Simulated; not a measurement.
Ga+, 30 electrons, occupied as [Ar] 3d10 4s2. Calculated with a radial shooting solver on a logarithmic mesh with Libxc functionals: scalar-relativistic Kohn-Sham, LDA (Slater exchange, Perdew-Wang correlation), spin-unpolarised, spherical densities, point nucleus.

X-ray form factor f0, the Fourier transform of the density (f0(0) = 30):

sin(theta)/lambda (1/angstrom)  f0 (electrons)
0.05                                    29.564
0.1                                     28.386
0.15                                    26.761
0.2                                     24.964
0.25                                    23.159
0.3                                     21.416
0.4                                     18.187
0.5                                     15.359
0.6                                     12.990
0.8                                      9.640
1                                        7.731
1.25                                     6.439
1.5                                      5.615
2                                        4.243

The run behind this took 0.1 s of wall time on one thread (processor not recorded).
